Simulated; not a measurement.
Db4+, configuration [Hg] 5f14 6p5 6d1 7s1 (not the ground configuration).

Calculated with a radial shooting solver on a logarithmic mesh with Libxc functionals: Dirac Kohn-Sham, RPBE, spin-unpolarised, spherical densities, point nucleus; open shells fill j = l - 1/2 first.

Energy parts (eV):
total: -1082739.31
kinetic: 1466901.83
electron-nucleus: -2922378.97
Hartree: 389559.49
exchange-correlation: -16821.65

Orbitals (lengths in bohr, moments of r in powers of bohr; <r^-3> diverges for s and p1/2):
\begin{tabular}{lrrrrr}
orbital & occ. & eigenvalue (eV) & <r^-3> & <r^2> & small-component weight \\ \hline
1s1/2 & 2 & -161864.8 & - & 0.0001742 & 1.76e-01 \\
2s1/2 & 2 & -31927.19 & - & 0.002509 & 4.28e-02 \\
2p1/2 & 2 & -30876.52 & - & 0.001671 & 4.29e-02 \\
2p3/2 & 4 & -23283.33 & 57750 & 0.002825 & 3.38e-02 \\
3s1/2 & 2 & -8417.514 & - & 0.01643 & 1.49e-02 \\
3p1/2 & 2 & -7947.876 & - & 0.01456 & 1.49e-02 \\
3p3/2 & 4 & -6138.349 & 15210 & 0.02056 & 1.22e-02 \\
3d3/2 & 4 & -5450.917 & 2742 & 0.01517 & 1.21e-02 \\
3d5/2 & 6 & -5119.126 & 1928 & 0.01671 & 1.15e-02 \\
4s1/2 & 2 & -2339.823 & - & 0.07441 & 5.69e-03 \\
4p1/2 & 2 & -2121.917 & - & 0.07311 & 5.57e-03 \\
4p3/2 & 4 & -1620.041 & 4315 & 0.09802 & 4.54e-03 \\
4d3/2 & 4 & -1292.439 & 751.0 & 0.09432 & 4.32e-03 \\
4d5/2 & 6 & -1206.564 & 510.8 & 0.1017 & 4.09e-03 \\
4f5/2 & 6 & -775.1230 & 135.5 & 0.08961 & 3.74e-03 \\
4f7/2 & 8 & -750.6013 & 124.3 & 0.09291 & 3.65e-03 \\
5s1/2 & 2 & -594.2142 & - & 0.2970 & 2.05e-03 \\
5p1/2 & 2 & -502.2240 & - & 0.3139 & 1.93e-03 \\
5p3/2 & 4 & -366.7412 & 1156 & 0.4207 & 1.53e-03 \\
5d3/2 & 4 & -236.2073 & 176.1 & 0.4944 & 1.29e-03 \\
5d5/2 & 6 & -216.5453 & 117.1 & 0.5359 & 1.21e-03 \\
5f5/2 & 6 & -68.9918 & 19.55 & 0.9089 & 7.55e-04 \\
5f7/2 & 8 & -65.6100 & 17.46 & 0.9593 & 7.21e-04 \\
6s1/2 & 2 & -127.5806 & - & 1.353 & 5.35e-04 \\
6p1/2 & 2 & -98.1860 & - & 1.614 & 4.47e-04 \\
6p3/2 & 3 & -74.1641 & 193.7 & 2.294 & 3.14e-04 \\
6d3/2 & 1 & -41.6694 & 18.69 & 3.908 & 1.80e-04 \\
6d5/2 & 0 & -39.6208 & 12.17 & 4.274 & 1.65e-04 \\
6f5/2 & 0 & -17.7961 & 0.8067 & 13.92 & 4.90e-05 \\
6f7/2 & 0 & -17.6561 & 0.7655 & 14.22 & 4.88e-05 \\
7s1/2 & 1 & -39.3789 & - & 6.788 & 1.16e-04 \\
7p1/2 & 0 & -31.8921 & - & 8.722 & 9.19e-05 \\
7p3/2 & 0 & -27.4835 & 38.29 & 11.44 & 7.33e-05 \\
\end{tabular}

The highest occupied level is 7s1/2 at -39.379 eV. The configuration is held as typed, so some empty levels lie below it. Summed over all electrons, <r^2> = 48.02 bohr^2, which gives a Langevin (diamagnetic) susceptibility term of -38 x 10^-6 cm^3/mol. The density falls to 0.001 e/bohr^3 at r = 3.68 bohr.

Time and hardware: the run behind this took 0.29 s on one thread (processor not recorded).
